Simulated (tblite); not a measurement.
C₄H₄BrNS₂.
Bonds: C1–S2, S2–C3, C3–S4 (aromatic), S4–N5 (aromatic), N5–C6 (aromatic), C6–C7 (aromatic), C7–Br8, C3–C7 (aromatic). Hydrogens: H9, H10, H11 on C1; H12 on C6.

Computed with GFN2-xTB (tblite), gas phase: L-BFGS steps from a force-field or distance-geometry start until the largest atomic force falls under 0.01 eV/Å.

Step 89: E = -655.1154 eV
```
atom  x, y, z in Å  |  force x, y, z in eV/Å
C1      2.3147    0.1284   -0.0404   -0.025  -0.006   0.113
S2      1.1914    0.2038   -1.4737    0.005   0.029   0.004
C3     -0.3628   -0.1474   -0.7591   -0.050  -0.058  -0.006
S4     -1.3975   -1.3392   -1.4878    0.005   0.067   0.026
N5     -2.6085   -1.1153   -0.4213    0.032   0.019   0.033
C6     -2.3012   -0.2175    0.4726    0.001   0.002  -0.028
C7     -1.0349    0.3817    0.3220    0.023  -0.044   0.009
Br8    -0.4189    1.7512    1.4663   -0.015  -0.007  -0.016
H9      3.3148    0.1982   -0.4619   -0.082   0.004   0.064
H10     2.1309    0.9507    0.6481    0.058  -0.048  -0.129
H11     2.1810   -0.8263    0.4635    0.035   0.044  -0.049
H12    -3.0080    0.0308    1.2456    0.011  -0.002  -0.021
```

Step 90: E = -655.1165 eV
```
atom  x, y, z in Å  |  force x, y, z in eV/Å
C1      2.3153    0.1351   -0.0388   -0.061   0.013   0.093
S2      1.1917    0.1851   -1.4749    0.013   0.018   0.050
C3     -0.3629   -0.1595   -0.7581   -0.038  -0.033  -0.008
S4     -1.4092   -1.3351   -1.4966    0.011   0.074   0.043
N5     -2.6189   -1.1053   -0.4297    0.031   0.036   0.058
C6     -2.3030   -0.2166    0.4709   -0.008  -0.016  -0.048
C7     -1.0303    0.3699    0.3265    0.017  -0.054  -0.021
Br8    -0.4081    1.7304    1.4774   -0.014  -0.004  -0.009
H9      3.3124    0.2009   -0.4620   -0.005   0.005   0.025
H10     2.1344    0.9693    0.6359    0.035  -0.057  -0.125
H11     2.1880   -0.8119    0.4797    0.011   0.031  -0.036
H12    -3.0082    0.0371    1.2438    0.009  -0.012  -0.022
```

Step 91: E = -655.1180 eV
```
atom  x, y, z in Å  |  force x, y, z in eV/Å
C1      2.3140    0.1498   -0.0364    0.042   0.038   0.099
S2      1.1929    0.1595   -1.4742    0.001   0.008   0.062
C3     -0.3646   -0.1729   -0.7584    0.019   0.019   0.001
S4     -1.4254   -1.3187   -1.5167    0.003   0.025   0.034
N5     -2.6305   -1.0919   -0.4446   -0.024   0.033   0.040
C6     -2.3048   -0.2200    0.4682    0.004  -0.037  -0.049
C7     -1.0230    0.3485    0.3357   -0.006  -0.039  -0.040
Br8    -0.3928    1.6874    1.5056    0.005   0.008   0.008
H9      3.3123    0.1656   -0.4691   -0.068   0.010   0.067
H10     2.1632    1.0279    0.5935    0.031  -0.171  -0.159
H11     2.1686   -0.7697    0.5292   -0.007   0.120  -0.062
H12    -3.0087    0.0338    1.2412    0.001  -0.014   0.000
```

Step 92: E = -655.1184 eV
```
atom  x, y, z in Å  |  force x, y, z in eV/Å
C1      2.3101    0.1488   -0.0348    0.082   0.022  -0.062
S2      1.1925    0.1659   -1.4714   -0.024  -0.005  -0.015
C3     -0.3646   -0.1746   -0.7576    0.089   0.065   0.006
S4     -1.4234   -1.3162   -1.5146   -0.023  -0.070  -0.036
N5     -2.6267   -1.0931   -0.4410   -0.089  -0.032  -0.046
C6     -2.3032   -0.2199    0.4686    0.005  -0.002   0.033
C7     -1.0214    0.3456    0.3366   -0.006   0.025  -0.003
Br8    -0.3941    1.6886    1.5013    0.021   0.028   0.030
H9      3.3080    0.1652   -0.4604    0.038   0.014  -0.018
H10     2.1631    1.0232    0.5878   -0.023  -0.001   0.019
H11     2.1689   -0.7702    0.5204   -0.064  -0.032   0.072
H12    -3.0082    0.0359    1.2391   -0.006  -0.012   0.021
```

**Question.** Estimate the geometry and energy of step 93. (The exact step hangs on the optimiser's Hessian estimate; all steps are aligned on step 92, rigid shifts and turns removed.)

**Answer.** E = -655.1204 eV, largest force 0.107 eV/Å
```
atom  x, y, z in Å  |  force x, y, z in eV/Å
C1      2.3141    0.1616   -0.0353    0.051  -0.018   0.008
S2      1.1948    0.1368   -1.4731   -0.007   0.015   0.030
C3     -0.3648   -0.1819   -0.7571    0.044   0.020  -0.010
S4     -1.4353   -1.3088   -1.5273   -0.007  -0.016   0.000
N5     -2.6402   -1.0821   -0.4549   -0.037   0.012   0.001
C6     -2.3070   -0.2219    0.4648   -0.027  -0.001   0.014
C7     -1.0199    0.3344    0.3405    0.020   0.008   0.003
Br8    -0.3797    1.6531    1.5307   -0.003  -0.005  -0.006
H9      3.3114    0.1460   -0.4656   -0.004   0.015   0.020
H10     2.1799    1.0629    0.5570   -0.007  -0.091  -0.056
H11     2.1575   -0.7368    0.5563   -0.031   0.086   0.002
H12    -3.0097    0.0358    1.2381    0.007  -0.026  -0.005
```

The energy changes by -0.0020 eV. The first-order estimate −F·Δx gives -0.0029 eV and the mean of the old and new forces, exact on a quadratic surface, -0.0018 eV. The step makes an angle of 83° with the force vector and moves no atom by more than 0.053 Å.

What follows is the cost of the whole relaxation. On an Intel Xeon at 2.50 GHz with one thread, shared host with 64 logical CPUs at a one-minute load of 47, this took 2.6 s wall.
